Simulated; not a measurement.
Reactions of `C=N[CH2][GaH][OH]`.

Calculated with an electronic-structure code (gas phase, PBE0-D4/def2-TZVP geometries, no zero-point term in ΔE). CBS: MP2 limit from def2 TZ/QZ plus the TZ coupled-cluster correction, frozen cores. This one scheme is used for every species, atoms too. Functionals use def2-TZVPP. Open shells (•) are unrestricted, without spin–orbit coupling. Spin–orbit coupling would lower the free atoms: a little for C, O; clearly for Ga. For Ga, Se outer-core shells are correlated without core-valence functions, so the limit isn't a true one: a few kJ/mol of doubt a bond, and 10 to 20 or more in all where bonds break to atoms. Scalar relativity is left out up to krypton. Each species was taken in one conformer, which may not be the lowest.

```csv
reaction,ωB97M-V (kJ/mol),HF/CBS(def2) (kJ/mol),CCSD(T)/CBS(def2) (kJ/mol)
`C=N[CH2][GaH][OH]` + CH₃OH → `CO[CH2][GaH][OH]` + `C=N`,37,33,40
`C=N[CH2][GaH][OH]` + HCl → `[OH][GaH][Cl]` + `C=NC`,-138,-170,-133
`C=N[CH2][GaH][OH]` + BH₃ → `BCN=C` + `[OH][GaH2]`,-20,-26,-11
`C=N[CH2][GaH][OH]` + NH₃ → `N[CH2][GaH][OH]` + `C=N`,47,39,50
`C=N[CH2][GaH][OH]` + CH₃OH → `C[O][GaH][OH]` + `C=NC`,-69,-90,-69
`C=N[CH2][GaH][OH]` + `N[SiH3]` → `C=NCN[SiH3]` + `[OH][GaH2]`,48,36,55
`C=N[CH2][GaH][OH]` + H₂S → `[OH][GaH][SH]` + `C=NC`,-104,-123,-103
`C=N[CH2][GaH][OH]` + NH₃ → `[NH2][GaH][OH]` + `C=NC`,-50,-73,-51
`C=N[CH2][GaH][OH]` → 2 C• + Ga• + 6 H• + N• + O•,3970,2738,3975
`C=N[CH2][GaH][OH]` + H₂Se → `[OH][GaH][SeH]` + `C=NC`,-116,-137,-116
```

Largest T1 diagnostic: 0.015, for `[OH][GaH2]`.

Wall times of runs on species here (2 to 13 atoms): PBE0-D4/def2-TZVPP single point (20 runs), 0.2 to 3.7 s each on 2 to 4 threads; PBE0-D4/def2-TZVP vibrational analysis (16 runs), 1.5 s to 2.4 min each on 2 to 4 threads, plus one NVIDIA H100 GPU for one of the runs. They ran on various AMD EPYC and Arm Neoverse processors (where recorded). Some hosts and some GPUs were shared, so the times are rough. The program was a development build.
